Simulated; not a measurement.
def2 core potentials replace the inner electrons of In. The geometry has C3v symmetry (within 0.05 Å) and had no frequency check at the DFT level, so a distortion to lower symmetry isn't ruled out.

# In22N22H42 nanodot (charge 0, multiplicity 1)

Method: PBE-D3(BJ)/def2-SVP.

```json
{
  "HOMO": "-5.28 eV",
  "dipole_moment": "21.35 D",
  "LUMO": "-3.03 eV",
  "HOMO–LUMO gap": "2.25 eV",
  "vertical ionisation energy (Delta-SCF)": "6.68 eV",
  "vertical electron affinity (Delta-SCF)": "1.78 eV",
  "total_energy": "-5411.3851 Ha"
}
```

Bond lengths (Å): In1–N2 2.257, In1–N3 2.167, In1–N4 2.167, In1–N6 2.167, N2–In5 2.143, N2–In7 2.143, N2–In8 2.143, N3–In9 2.171, N3–In13 2.171, N3–In22 2.229, N4–In10 2.171, N4–In14 2.171, N4–In23 2.229, In5–N11 2.157, In5–N12 2.157, In5–N29 2.229, N6–In17 2.171, N6–In18 2.171, N6–In24 2.228, In7–N15 2.157, In7–N19 2.157, In7–N30 2.229, In8–N16 2.157, In8–N20 2.157, In8–N31 2.229, In9–N11 2.290, In9–N21 2.168, In9–H45 1.744, In10–N12 2.290, In10–N21 2.167, In10–H46 1.744, N11–In25 2.171, N11–H47 1.035, N12–In26 2.171, N12–H48 1.035, In13–N15 2.290, In13–N27 2.167, In13–H49 1.744, In14–N16 2.290, In14–N28 2.168, In14–H50 1.744, N15–In25 2.171, N15–H51 1.035, N16–In26 2.171, N16–H52 1.035, In17–N19 2.290, In17–N27 2.167, In17–H53 1.744, In18–N20 2.290, In18–N28 2.167, In18–H54 1.744, N19–In32 2.171, N19–H55 1.035, N20–In32 2.171, N20–H56 1.035, N21–In39 2.279, N21–H57 1.035, In22–N33 2.191, In22–N34 2.191, In22–H58 1.746, In23–N33 2.191, In23–N35 2.191, In23–H59 1.746, In24–N34 2.191, In24–N35 2.191, In24–H60 1.746, In25–N42 2.274, In25–H61 1.735, In26–N43 2.274, In26–H62 1.735, N27–In40 2.279, N27–H63 1.035, N28–In41 2.280, N28–H64 1.035, N29–In36 2.193, N29–In37 2.193, N29–H65 1.035, N30–In36 2.193, N30–In38 2.193, N30–H66 1.035, N31–In37 2.193, N31–In38 2.193, N31–H67 1.035, In32–N44 2.274, In32–H68 1.735, N33–In39 2.236, N33–H69 1.036, N34–In40 2.235, N34–H70 1.036, N35–In41 2.235, N35–H71 1.036, In36–N42 2.217, In36–H72 1.744, In37–N43 2.217, In37–H73 1.744, In38–N44 2.217, In38–H74 1.744, In39–H75 1.749, In39–H76 1.749, In40–H77 1.749, In40–H78 1.749, In41–H79 1.749, In41–H80 1.749, N42–H81 1.032, N42–H82 1.032, N43–H83 1.032, N43–H84 1.032, N44–H85 1.032, N44–H86 1.032. Angles (°): N2–In1–N3 106.3, N2–In1–N4 106.3, N2–In1–N6 106.2, N3–In1–N4 112.5, N3–In1–N6 112.5, N4–In1–N6 112.5, In1–N2–In5 109.4, In1–N2–In7 109.4, In1–N2–In8 109.4, In5–N2–In7 109.5, In5–N2–In8 109.6, In7–N2–In8 109.5, In1–N3–In9 114.5, In1–N3–In13 114.5, In1–N3–In22 108.9, In9–N3–In13 108.3, In9–N3–In22 104.9, In13–N3–In22 104.9, In1–N4–In10 114.5, In1–N4–In14 114.5, In1–N4–In23 108.9, In10–N4–In14 108.3, In10–N4–In23 104.9, In14–N4–In23 104.9, N2–In5–N11 108.6, N2–In5–N12 108.6, N2–In5–N29 107.6, N11–In5–N12 113.4, N11–In5–N29 109.3, N12–In5–N29 109.2, In1–N6–In17 114.5, In1–N6–In18 114.5, In1–N6–In24 108.9, In17–N6–In18 108.4, In17–N6–In24 104.8, In18–N6–In24 104.9, N2–In7–N15 108.6, N2–In7–N19 108.6, N2–In7–N30 107.6, N15–In7–N19 113.3, N15–In7–N30 109.3, N19–In7–N30 109.3, N2–In8–N16 108.6, N2–In8–N20 108.6, N2–In8–N31 107.6, N16–In8–N20 113.4, N16–In8–N31 109.3, N20–In8–N31 109.2, N3–In9–N11 103.0, N3–In9–N21 105.9, N3–In9–H45 119.3, N11–In9–N21 105.7, N11–In9–H45 103.3, N21–In9–H45 117.7, N4–In10–N12 102.9, N4–In10–N21 105.9, N4–In10–H46 119.3, N12–In10–N21 105.7, N12–In10–H46 103.3, N21–In10–H46 117.7, In5–N11–In9 111.8, In5–N11–In25 117.7, In5–N11–H47 109.2, In9–N11–In25 105.9, In9–N11–H47 103.9, In25–N11–H47 107.4, In5–N12–In10 111.8, In5–N12–In26 117.6, In5–N12–H48 109.2, In10–N12–In26 105.9, In10–N12–H48 103.9, In26–N12–H48 107.4, N3–In13–N15 103.0, N3–In13–N27 106.0, N3–In13–H49 119.4, N15–In13–N27 105.7, N15–In13–H49 103.3, N27–In13–H49 117.7, N4–In14–N16 102.9, N4–In14–N28 105.9, N4–In14–H50 119.4, N16–In14–N28 105.7, N16–In14–H50 103.4, N28–In14–H50 117.6, In7–N15–In13 111.8, In7–N15–In25 117.6, In7–N15–H51 109.2, In13–N15–In25 105.9, In13–N15–H51 103.9, In25–N15–H51 107.5, In8–N16–In14 111.8, In8–N16–In26 117.6, In8–N16–H52 109.2, In14–N16–In26 105.8, In14–N16–H52 103.9, In26–N16–H52 107.4, N6–In17–N19 102.9, N6–In17–N27 105.9, N6–In17–H53 119.4, N19–In17–N27 105.7, N19–In17–H53 103.4, N27–In17–H53 117.6, N6–In18–N20 102.9, N6–In18–N28 105.9, N6–In18–H54 119.4, N20–In18–N28 105.8, N20–In18–H54 103.3, N28–In18–H54 117.6, In7–N19–In17 111.9, In7–N19–In32 117.6, In7–N19–H55 109.2, In17–N19–In32 105.8, In17–N19–H55 103.9, In32–N19–H55 107.4, In8–N20–In18 111.8, In8–N20–In32 117.7, In8–N20–H56 109.2, In18–N20–In32 105.9, In18–N20–H56 103.9, In32–N20–H56 107.4, In9–N21–In10 121.1, In9–N21–In39 108.7, In9–N21–H57 107.1, In10–N21–In39 108.6, In10–N21–H57 107.1, In39–N21–H57 102.8, N3–In22–N33 103.0, N3–In22–N34 102.9, N3–In22–H58 112.4, N33–In22–N34 108.6, N33–In22–H58 114.3, N34–In22–H58 114.4, N4–In23–N33 103.0, N4–In23–N35 103.0, N4–In23–H59 112.4, N33–In23–N35 108.6, N33–In23–H59 114.4, N35–In23–H59 114.4, N6–In24–N34 103.0, N6–In24–N35 103.0, N6–In24–H60 112.5, N34–In24–N35 108.6, N34–In24–H60 114.3, N35–In24–H60 114.4, N11–In25–N15 102.2, N11–In25–N42 103.1, N11–In25–H61 120.4, N15–In25–N42 103.0, N15–In25–H61 120.4, N42–In25–H61 105.2, N12–In26–N16 102.2, N12–In26–N43 103.0, N12–In26–H62 120.4, N16–In26–N43 103.1, N16–In26–H62 120.4, N43–In26–H62 105.2, In13–N27–In17 121.1, In13–N27–In40 108.7, In13–N27–H63 107.0, In17–N27–In40 108.7, In17–N27–H63 107.1, In40–N27–H63 102.8, In14–N28–In18 121.1, In14–N28–In41 108.7, In14–N28–H64 107.0, In18–N28–In41 108.7, In18–N28–H64 107.1, In41–N28–H64 102.8, In5–N29–In36 115.3, In5–N29–In37 115.4, In5–N29–H65 106.7, In36–N29–In37 107.1, In36–N29–H65 105.8, In37–N29–H65 105.8, In7–N30–In36 115.3, In7–N30–In38 115.3, In7–N30–H66 106.7, In36–N30–In38 107.1, In36–N30–H66 105.8, In38–N30–H66 105.8, In8–N31–In37 115.4, In8–N31–In38 115.4, In8–N31–H67 106.7, In37–N31–In38 107.1, In37–N31–H67 105.8, In38–N31–H67 105.8, N19–In32–N20 102.2, N19–In32–N44 103.0, N19–In32–H68 120.5, N20–In32–N44 103.1, N20–In32–H68 120.4, N44–In32–H68 105.2, In22–N33–In23 119.3, In22–N33–In39 111.8, In22–N33–H69 104.5, In23–N33–In39 111.8, In23–N33–H69 104.5, In39–N33–H69 103.0, In22–N34–In24 119.3, In22–N34–In40 111.8, In22–N34–H70 104.5, In24–N34–In40 111.8, In24–N34–H70 104.5, In40–N34–H70 103.0, In23–N35–In24 119.4, In23–N35–In41 111.8, In23–N35–H71 104.5, In24–N35–In41 111.8, In24–N35–H71 104.5, In41–N35–H71 103.0, N29–In36–N30 100.8, N29–In36–N42 105.3, N29–In36–H72 116.6, N30–In36–N42 105.1, N30–In36–H72 116.7, N42–In36–H72 110.9, N29–In37–N31 100.8, N29–In37–N43 105.2, N29–In37–H73 116.7, N31–In37–N43 105.3, N31–In37–H73 116.7, N43–In37–H73 110.9, N30–In38–N31 100.8, N30–In38–N44 105.1, N30–In38–H74 116.6, N31–In38–N44 105.3, N31–In38–H74 116.7, N44–In38–H74 111.0, N21–In39–N33 97.3, N21–In39–H75 105.2, N21–In39–H76 105.2, N33–In39–H75 108.5, N33–In39–H76 108.5, H75–In39–H76 127.8, N27–In40–N34 97.2, N27–In40–H77 105.2, N27–In40–H78 105.2, N34–In40–H77 108.5, N34–In40–H78 108.5, H77–In40–H78 127.8, N28–In41–N35 97.2, N28–In41–H79 105.2, N28–In41–H80 105.2, N35–In41–H79 108.5, N35–In41–H80 108.6, H79–In41–H80 127.8, In25–N42–In36 120.8, In25–N42–H81 107.4, In25–N42–H82 107.3, In36–N42–H81 108.3, In36–N42–H82 108.2, H81–N42–H82 103.6, In26–N43–In37 120.8, In26–N43–H83 107.3, In26–N43–H84 107.4, In37–N43–H83 108.2, In37–N43–H84 108.2, H83–N43–H84 103.6, In32–N44–In38 120.9, In32–N44–H85 107.3, In32–N44–H86 107.3, In38–N44–H85 108.1, In38–N44–H86 108.2, H85–N44–H86 103.6.
